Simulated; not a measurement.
Basis-set series for C$_{2}$H$_{5}$AlClF. The species carries charge 0 and has multiplicity 1. The bonds changed during the relaxation, so this is another structure than the one it started from. The structure was optimised at the PBE0-D4/def2-TZVP level.

```xyz
10

C     0.2505    0.7349   -1.2061
C     0.1286   -0.4328   -0.2965
F     0.5497   -1.5424   -0.9037
Al   -0.7424   -0.5332    1.4967
Cl    1.5275   -0.0936    1.2226
H     0.0595    1.6644   -0.6724
H     1.2231    0.7743   -1.7012
H    -0.5226    0.6108   -1.9732
H    -1.4940    0.7900    1.9328
H    -0.9798   -1.9724    2.1010
```

| functional | basis | functions | energy (Eh) | HOMO (eV) | LUMO (eV) |
| --- | --- | --- | --- | --- | --- |
| PBE0-D4 | def2-SVP | 103 | -880.87082 | -8.02 | -1.37 |
| PBE0-D4 | def2-QZVPP | 461 | -881.35385 | -8.08 | -1.58 |
| ωB97M-V | def2-SVP | 103 | -881.21130 | -10.20 | 0.82 |
| ωB97M-V | def2-QZVPP | 461 | -881.69827 | -10.31 | 0.40 |

Question: Give the rows for def2-TZVPP. (Best estimate.)

Answer: the program gave:
| functional | basis | functions | energy (Eh) | HOMO (eV) | LUMO (eV) |
| --- | --- | --- | --- | --- | --- |
| PBE0-D4 | def2-TZVPP | 247 | -881.32335 | -8.06 | -1.52 |
| ωB97M-V | def2-TZVPP | 247 | -881.66900 | -10.28 | 0.58 |

Positive LUMOs are unbound and depend on the basis.

Wall-clock times of runs on this molecule (10 atoms): PBE0-D4/def2-SVP single point, 1.1 s; wB97M-V/def2-SVP single point, 5 s; PBE0-D4/def2-QZVPP single point, 8.5 s; wB97M-V/def2-TZVPP single point, 13 s; wB97M-V/def2-QZVPP single point, 19 s; PBE0-D4/def2-TZVP vibrational analysis, 2.4 min. They ran on 4 threads of Arm Neoverse V1. The hosts were shared with other jobs. The program was a development build.
